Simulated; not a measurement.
Results of a calculation; reference values are marked as such.
Mean orbital radii <r> (bohr) of neutral radium, [Rn] 7s2, at several levels of relativity; Dirac values are averaged over j with weights 2j + 1. Spin-unpolarised spherical Kohn-Sham, PBE, point nucleus unless stated (finite: rms radius 5.7211 fm), a radial shooting solver on a logarithmic mesh with Libxc functionals. A level marked "c x" has the speed of light scaled by that factor.

3p: non-rel. 0.1711; Dirac 0.1597; Dirac, finite nucleus 0.1597; Dirac, c x 2 0.1683; change of magnitude, last against first (%) -1.58
3d: non-rel. 0.1485; Dirac 0.1463; Dirac, finite nucleus 0.1463; Dirac, c x 2 0.1479; change of magnitude, last against first (%) -0.41
4s: non-rel. 0.3880; Dirac 0.3436; Dirac, finite nucleus 0.3438; Dirac, c x 2 0.3778; change of magnitude, last against first (%) -2.64
4p: non-rel. 0.3885; Dirac 0.3667; Dirac, finite nucleus 0.3667; Dirac, c x 2 0.3833; change of magnitude, last against first (%) -1.34
4d: non-rel. 0.3874; Dirac 0.3845; Dirac, finite nucleus 0.3844; Dirac, c x 2 0.3865; change of magnitude, last against first (%) -0.22
4f: non-rel. 0.3806; Dirac 0.3883; Dirac, finite nucleus 0.3882; Dirac, c x 2 0.3822; change of magnitude, last against first (%) +0.44
5s: non-rel. 0.8206; Dirac 0.7323; Dirac, finite nucleus 0.7327; Dirac, c x 2 0.8005; change of magnitude, last against first (%) -2.46
5p: non-rel. 0.8626; Dirac 0.8224; Dirac, finite nucleus 0.8224; Dirac, c x 2 0.8530; change of magnitude, last against first (%) -1.11
5d: non-rel. 0.9847; Dirac 0.9979; Dirac, finite nucleus 0.9978; Dirac, c x 2 0.9871; change of magnitude, last against first (%) +0.25
6s: non-rel. 1.880; Dirac 1.678; Dirac, finite nucleus 1.679; Dirac, c x 2 1.835; change of magnitude, last against first (%) -2.40
6p: non-rel. 2.143; Dirac 2.090; Dirac, finite nucleus 2.090; Dirac, c x 2 2.130; change of magnitude, last against first (%) -0.63
7s: non-rel. 5.225; Dirac 4.744; Dirac, finite nucleus 4.747; Dirac, c x 2 5.123; change of magnitude, last against first (%) -1.94

Run times: 4 timed runs behind this took 0.19 to 0.29 s of wall time each, on one thread (processor not recorded).
